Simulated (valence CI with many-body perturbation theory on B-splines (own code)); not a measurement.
Results of a calculation; reference values are marked as such.
# From CI to CI+MBPT in Lv XLIV

Level of theory: configuration interaction combined with many-body perturbation theory (CI+MBPT): five valence electrons over a frozen Dirac-Fock core [Xe] 4f14, a basis of 7 s, 7 p, 8 d, 6 f, 4 g, 1 h functions for each j, with the one-electron correlation potential Σ1, the two-electron term Σ2, the three-electron term Σ3, Breit, model QED; selected CI, second order for the rest (own B-spline code, finite nucleus).

The last digits are not significant, and no measured levels were compared; by estimate large intervals hold to a few tenths of a per cent, small ones and those within an open d or f shell to about a per cent. The list stops below the first excitations out of the core. Only levels of the ground parity were solved; by the run's estimate the other parity begins above the list, which can be wrong where configurations are misplaced. The start configuration was taken from a lighter ion of the sequence.

Each rung adds one term. CI alone is the Dirac-Coulomb CI over the frozen core; QED comes last and gives the full result, which names the levels. Energies are above (5d3/2^4 5d5/2) J=5/2 on the same rung, in cm⁻¹.

Levels are named by their leading jj configuration (3d3/2^4 stands for four electrons in 3d with j = 3/2), which in mixed levels can hold well under half, so a name can repeat and another be missing. Letters in brackets count levels of one name in rising energy.

```tsv
Level	CI alone	Σ1	Σ2	Σ3	Breit	QED	Full
(5d3/2^3 5d5/2^2) J=5/2 [a]	356714	+2653	+2463	+456	-4925	+780	358141
(5d3/2^3 5d5/2^2) J=7/2 [a]	390496	+2656	+1007	-162	-5210	+772	389559
(5d3/2^3 5d5/2^2) J=3/2 [a]	393648	+2651	+2174	-283	-4762	+773	394201
(5d3/2^3 5d5/2^2) J=11/2	400542	+2672	-403	-37	-5821	+772	397725
(5d3/2^3 5d5/2^2) J=9/2	413078	+2678	-231	-352	-5522	+774	410425
(5d3/2^3 5d5/2^2) J=5/2 [b]	421981	+2680	+811	-645	-5226	+782	420382
(5d3/2^3 5d5/2^2) J=7/2 [b]	434284	+2679	-188	-905	-5284	+774	431360
(5d3/2^3 5d5/2^2) J=1/2	433935	+2708	+1063	-865	-4905	+785	432721
(5d3/2^3 5d5/2^2) J=3/2 [b]	483769	+2707	+1717	-1619	-4748	+786	482611
(5d3/2^2 5d5/2^3) J=5/2 [a]	741717	+5284	+4945	+173	-9766	+1546	743899
(5d3/2^2 5d5/2^3) J=7/2 [a]	770132	+5311	+3321	-272	-10144	+1549	769898
(5d3/2^2 5d5/2^3) J=11/2	777141	+5325	+1950	-78	-10762	+1548	775125
(5d3/2^2 5d5/2^3) J=9/2 [a]	779877	+5317	+2543	-351	-10453	+1549	778482
(5d3/2^2 5d5/2^3) J=1/2 [a]	787690	+5315	+3908	-668	-9685	+1551	788112
(5d3/2^2 5d5/2^3) J=13/2	796641	+5340	+685	-276	-11192	+1549	792748
(5d3/2^2 5d5/2^3) J=3/2 [a]	792795	+5298	+5791	-807	-9731	+1550	794896
(5d3/2^2 5d5/2^3) J=5/2 [b]	797192	+5317	+3506	-821	-10043	+1550	796702
(5d3/2^2 5d5/2^3) J=9/2 [b]	815588	+5315	+3563	-852	-10353	+1551	814812
(5d3/2^2 5d5/2^3) J=7/2 [b]	822268	+5333	+2311	-1236	-10463	+1551	819764
```

The middle columns are the shifts that each term adds.

Task: How does the ionisation energy move along the ladder, and which term matters most?

Result: CI alone 1646.1, + Σ1 1648.5, + Σ2 1651.3, + Σ3 1651.2, + Breit 1650.3, + QED 1650.4 eV. The largest step is Σ2, 2.7 eV.

Time and hardware: the run behind this took 4.8 min of wall time on one thread of Arm Neoverse V1. The host was shared with other jobs.
